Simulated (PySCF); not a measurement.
Coordinates in bohr (charge 0 multiplicity 1):
```
Lr   -0.0047   -1.5102    0.0000
S     4.2547   -2.4440    0.0000
I    -1.0658    3.7233    0.0000
```

Level of theory: B3LYP in PySCF with Lr Stuttgart RSC 1997 with ECP60, S def2-SVP, I def2-SVP with ECP28; scalar-relativistic core potentials, no spin–orbit coupling; density-fitted integrals.

This geometry of LrSI is a stationary point at this level.

Task: What is the point group?

Result: Cs.

Task: Is it a minimum?

Result: Yes: all harmonic wavenumbers are real.

Task: What are the dipole moment and the gap between the highest occupied and lowest empty levels?

Result: 6.70 D and 2.56 eV.

Task: Give the ideal-gas entropy at 298.15 K and 1 bar by parts.

Result: translation 184.2, rotation 124.3, vibration 31.1, spin 0.0; total 339.6 J/(mol K).

Other isomers or separated fragments may lie lower. Spin–orbit coupling, left out here, can matter for elements this heavy.

The PySCF run behind this (3 atoms in its input) needed 1.7 min of wall time on 4 threads of Arm Neoverse V1. The host was shared with other jobs, which can slow a run.
